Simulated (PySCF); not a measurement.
Compound: C6H6FS2 (charge -1).
Bonds: C1–C2, C2–S3 (aromatic), S3–C4 (aromatic), C4–S5, C4–C6 (aromatic), C6–C7, C6–C8 (aromatic), C8–F9, C2–C8 (aromatic). Hydrogens: H10, H11, H12 on C1; H13, H14, H15 on C7.

Computed geometry: GFN2-xTB, gas phase.

Q: Give the optimised bond lengths and angles.

A: 
```tsv
bond	length (pm)
C1–C2	148.9
C2–S3	174.8
S3–C4	179.0
C4–S5	167.5
C4–C6	138.0
C6–C7	149.5
C6–C8	140.8
C8–F9	137.1
C2–C8	135.9
C1–H10, C1–H11, C1–H12	109.1
C7–H13, C7–H14, C7–H15	109.1
```

Bonds in one row agree within 1 pm and their mean is given. A selection of angles:
```tsv
angle	degrees
C1–C2–S3	122.2
C1–C2–C8	129.2
S3–C2–C8	108.6
C2–S3–C4	92.5
S3–C4–S5	121.9
S3–C4–C6	109.2
S5–C4–C6	128.9
C4–C6–C7	123.6
C4–C6–C8	112.3
C7–C6–C8	124.1
C6–C8–F9	121.5
C2–C8–C6	117.3
C2–C8–F9	121.2
```

The 9 heavy atoms lie in one plane (0.002 Å rms). The 3 C–S bonds span 1.675 Å (C4–S5, drawn single) to 1.790 Å (S3–C4, aromatic), a spread of 0.115 Å. Of the pairs four or more bonds apart, S5···H13 is among the closest relative to their van der Waals radii: 2.73 Å, 91 % of the sum of Bondi's values. C4 (substituted aromatic carbon) is planar (angles 128.9°, 121.9° and 109.2°, sum 360.0°, 0.00 Å off the plane of its three neighbours). C2 (substituted aromatic carbon) is planar (angles 129.2°, 122.2° and 108.6°, sum 360.0°, 0.00 Å off the plane of its three neighbours). The 5-membered ring C2–S3–C4–C6–C8 has internal angles of 92.5° to 117.3°; it is planar, 0.00 Å rms from its mean plane, widest ring torsion 0°. C8 (aromatic C–F carbon) is planar (angles 121.5°, 121.2° and 117.3°, sum 360.0°, 0.00 Å off the plane of its three neighbours).

Point group: near Cs, missed by 0.31 Å at most; the miss may be what the optimiser left on a soft mode. Not checked by GFN2-xTB frequencies.

A run of the PBE0/pcSseg-1 NMR shielding calculation behind this (15 atoms in its input) needed 35 s of wall time on one thread of Intel Xeon at 2.6 GHz, with a peak memory of 0.87 GiB. The host was shared with other jobs.
